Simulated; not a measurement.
## Molecular dynamics of CH2O2Se

input.yaml

```yaml
crystal:
  periodic: [false, false, false]
  atoms:
    - { symbol: O, position_ang: [0.510204, 1.139495, -0.443483] }
    - { symbol: C, position_ang: [0.004913, -0.012585, -0.009381] }
    - { symbol: O, position_ang: [0.488648, -0.285197, 1.200061] }
    - { symbol: Se, position_ang: [-1.162866, -1.051, -0.924847] }
    - { symbol: H, position_ang: [0.118998, 1.283375, -1.331202] }
    - { symbol: H, position_ang: [0.082302, -1.138289, 1.462552] }
basis:
  gaussian: { orbitals: def2-SVP }
hamiltonian:
  xc: pbe
md:
  timestep: 4.0
  n_steps: 40
  ensemble: nvt_langevin
  temperature: 400.0
  initial_velocities: maxwell_boltzmann
  seed: 184193
  friction: 0.02
scf:
  lower_state_search: "off"
```

Run as:

```bash
$ dft run input.yaml --threads 1 --pin off --max-ram 2048MiB --backend cpu --events-out ev --progress --plain --runs-dir out
```

It starts from a relaxed structure.

Output, in part (one step line in 2, the closing report, with atoms numbered from 0):

```
md step     0: t =     0.00 fs  T =   333.3 K  F+E_penalty+E_count = -70486.22123835 eV  E_kin = 0.258520 eV  (16 SCF iters)
md step     2: t =     8.00 fs  T =  8167.8 K  F+E_penalty+E_count = -70484.12268881 eV  E_kin = 6.334585 eV  (27 SCF iters)
md step     4: t =    16.00 fs  T = 217293.9 K  F+E_penalty+E_count = -70474.42022539 eV  E_kin = 168.524429 eV  (69 SCF iters)
md step     6: t =    24.00 fs  T = 155767.6 K  F+E_penalty+E_count = -70473.02603194 eV  E_kin = 120.807103 eV  (54 SCF iters)
md step     8: t =    32.00 fs  T = 112784.1 K  F+E_penalty+E_count = -70471.60658682 eV  E_kin = 87.470866 eV  (33 SCF iters)
md step    10: t =    40.00 fs  T = 82744.6 K  F+E_penalty+E_count = -70472.44149633 eV  E_kin = 64.173437 eV  (50 SCF iters)
md step    12: t =    48.00 fs  T = 61461.4 K  F+E_penalty+E_count = -70472.51715516 eV  E_kin = 47.667033 eV  (48 SCF iters)
md step    14: t =    56.00 fs  T = 44341.0 K  F+E_penalty+E_count = -70472.44996105 eV  E_kin = 34.389075 eV  (36 SCF iters)
md step    16: t =    64.00 fs  T = 33410.6 K  F+E_penalty+E_count = -70472.77810606 eV  E_kin = 25.911893 eV  (32 SCF iters)
md step    18: t =    72.00 fs  T = 23748.8 K  F+E_penalty+E_count = -70472.37069459 eV  E_kin = 18.418611 eV  (35 SCF iters)
md step    20: t =    80.00 fs  T = 19010.8 K  F+E_penalty+E_count = -70472.98956979 eV  E_kin = 14.744041 eV  (43 SCF iters)
md step    22: t =    88.00 fs  T = 16534.9 K  F+E_penalty+E_count = -70473.51800073 eV  E_kin = 12.823836 eV  (32 SCF iters)
md step    24: t =    96.00 fs  T = 12019.6 K  F+E_penalty+E_count = -70474.68392585 eV  E_kin = 9.321906 eV  (39 SCF iters)
md step    26: t =   104.00 fs  T =  9335.0 K  F+E_penalty+E_count = -70475.29165679 eV  E_kin = 7.239873 eV  (35 SCF iters)
md step    28: t =   112.00 fs  T =  6909.1 K  F+E_penalty+E_count = -70475.71426110 eV  E_kin = 5.358397 eV  (50 SCF iters)
md step    30: t =   120.00 fs  T =  5453.5 K  F+E_penalty+E_count = -70475.82078506 eV  E_kin = 4.229478 eV  (55 SCF iters)
md step    32: t =   128.00 fs  T =  4701.6 K  F+E_penalty+E_count = -70476.61056013 eV  E_kin = 3.646338 eV  (32 SCF iters)
md step    34: t =   136.00 fs  T =  3611.8 K  F+E_penalty+E_count = -70476.52638699 eV  E_kin = 2.801174 eV  (32 SCF iters)
md step    36: t =   144.00 fs  T =  2815.0 K  F+E_penalty+E_count = -70476.67341181 eV  E_kin = 2.183225 eV  (32 SCF iters)
md step    38: t =   152.00 fs  T =  1976.9 K  F+E_penalty+E_count = -70476.51040263 eV  E_kin = 1.533203 eV  (25 SCF iters)
md step    40: t =   160.00 fs  T =  2207.4 K  F+E_penalty+E_count = -70476.88072582 eV  E_kin = 1.711939 eV  (81 SCF iters)
Total energy: -70476.88078610 eV, -2589.9775979438 hartree
Atom 0 at    -0.766222     0.309060     1.485115 Å, force     1.249703    -0.386612    -1.818609 eV/Å
Atom 1 at     0.443669     0.238273     0.823639 Å, force     0.033948     0.936075     3.883579 eV/Å
Atom 2 at     1.536658     0.529450     1.296605 Å, force    -1.998060    -0.905185    -2.424648 eV/Å
Atom 3 at    -0.968520    -0.504392    -0.350982 Å, force     0.714404     0.355716     0.359676 eV/Å
Atom 4 at    -0.249549   -11.810355   -86.600169 Å, force     0.000002     0.000003     0.000001 eV/Å
Atom 5 at    -7.847480   -34.482139     5.382655 Å, force     0.000001     0.000003     0.000001 eV/Å
Dipole moment:    -0.271041    -0.194223    -0.407016 e Å
```

All steps were run. The temperature shot up to 220000 K, far beyond the bath's, so the integration failed: the time step of 4 fs is too long for the fastest motions that this run met, and the later frames carry no physical meaning.

Parted: O1–H5 0.98 → 88.92 Å, O3–H6 0.98 → 36.48 Å. Joined: O1–Se4 2.80 → 2.02 Å. It ends as CO2Se + H + H. Pairs count as bonded within 1.25 times the sum of covalent radii (0.12 Å more for H–H).

Last frame:

```xyz
6
Properties=species:S:1:pos:R:3
O -0.766 0.309 1.485
C 0.444 0.238 0.824
O 1.537 0.529 1.297
Se -0.969 -0.504 -0.351
H -0.249 -11.810 -86.600
H -7.848 -34.482 5.383
```

Run time: 100 s on 1 thread of Arm Neoverse N1 (shared host), peak memory 0.13 GiB.
